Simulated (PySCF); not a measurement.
Magnetic shielding above rings: a mixed set.

Probes without a nucleus sit at each ring's centroid and 1 Å off its mean plane on both sides; NICS is minus the shielding there, NICSzz its component along the normal. Level: GIAO PBE0/pcSseg-1 (PySCF, non-relativistic, gas phase) on the GFN2-xTB geometries, one conformer each. Atom numbers follow the mapped SMILES.

Question: Order these rings by mean NICS(1)zz, lowest (most negative) first (ppm).
A. ring P4–C6–C7–S8–C9–C10 in `[CH3:1]/[CH:2]=[CH:3]/[P:4]1(=[O:5])[CH2:6][CH2:7][S:8][CH2:9][CH2:10]1`
B. ring C3–C4–P5–C6 in `[CH3:1][CH2:2][CH:3]1[CH2:4][PH:5][CH2:6]1`
C. ring C3–C4–C6–P7–C8 in `[CH2:1]=[CH:2][c:3]1[c:4]([CH3:5])[cH:6][p-:7][c:8]1[CH2:9][CH3:10]` (charge -1)
D. ring C3–C4–P5–C9–C10 in `[CH3:1][O:2][C:3]1=[CH:4][P:5]([CH2:6][S:7][CH3:8])[CH2:9][CH2:10]1`
E. ring C3–C4–C5–C6–C9–C10 in `[CH:1]#[C:2][c:3]1[cH:4][cH:5][c:6]([CH2:7][CH3:8])[cH:9][cH:10]1`
F. ring P2–C5–C6 in `[CH2:1]=[P:2]1([CH2:3][CH3:4])[CH2:5][CH2:6]1`
G. ring C3–C4–C5–N9–N10–N11 in `[CH3:1][S:2][c:3]1[cH:4][c:5]([CH:6]2[CH2:7][CH2:8]2)[n:9][n:10][n:11]1`

Answer: E (-26.8), C (-25.0), G (-20.9), F (-11.8), D (-0.5), A (5.1), B (7.2).

```json
{"SMILES": "C#Cc1ccc(CC)cc1", "ring": "6-membered carbocycle; formal bonds all aromatic", "NICS(0)": "-8.6", "NICS(1)": "-11.0", "NICS(1)zz": "-26.8", "HOMA": "0.99", "rms pucker (Å)": "0.00", "ring atoms with four or more neighbours": "0"}
{"SMILES": "C=Cc1c(C)c[p-]c1CC", "ring": "5-membered ring with P; formal bonds all aromatic", "NICS(0)": "-10.7", "NICS(1)": "-10.3", "NICS(1)zz": "-25.0", "HOMA": "0.80", "rms pucker (Å)": "0.01", "ring atoms with four or more neighbours": "0"}
{"SMILES": "CSc1cc(C2CC2)nnn1", "ring": "6-membered ring with 3 N; formal bonds all aromatic", "NICS(0)": "-2.2", "NICS(1)": "-9.6", "NICS(1)zz": "-20.9", "HOMA": "0.97", "rms pucker (Å)": "0.00", "ring atoms with four or more neighbours": "0"}
{"SMILES": "C=P1(CC)CC1", "ring": "3-membered ring with P; formal bonds all single", "NICS(0)": "-24.2", "NICS(1)": "-6.0", "NICS(1)zz": "-11.8", "HOMA": "–", "rms pucker (Å)": "0.00", "ring atoms with four or more neighbours": "3"}
{"SMILES": "COC1=CP(CSC)CC1", "ring": "5-membered ring with P; formal bonds 1 double, 4 single", "NICS(0)": "-4.3", "NICS(1)": "-3.1", "NICS(1)zz": "-0.5", "HOMA": "–", "rms pucker (Å)": "0.08", "ring atoms with four or more neighbours": "2"}
{"SMILES": "C/C=C/P1(=O)CCSCC1", "ring": "6-membered ring with P and S; formal bonds all single", "NICS(0)": "-2.0", "NICS(1)": "-1.7", "NICS(1)zz": "5.1", "HOMA": "–", "rms pucker (Å)": "0.32", "ring atoms with four or more neighbours": "5"}
{"SMILES": "CCC1CPC1", "ring": "4-membered ring with P; formal bonds all single", "NICS(0)": "0.4", "NICS(1)": "-0.9", "NICS(1)zz": "7.2", "HOMA": "–", "rms pucker (Å)": "0.13", "ring atoms with four or more neighbours": "3"}
```

NICS(0) gives another order. The isotropic NICS(1) gives the same order. HOMA uses Krygowski's 1993 parameters; it is left out where a ring has a four-coordinate atom, a triple bond, no multiple bond or a kind of bond without parameters. NICS(1) and NICS(1)zz are means over the two faces.

Run times: 7 timed runs behind this (PBE0/pcSseg-1 NMR shielding; inputs of 17 to 23 atoms) took 19 s to 2.8 min of wall time each (median 56 s), on one thread of Arm Neoverse V1 (where recorded). Some hosts were shared with other jobs, which can slow a run.
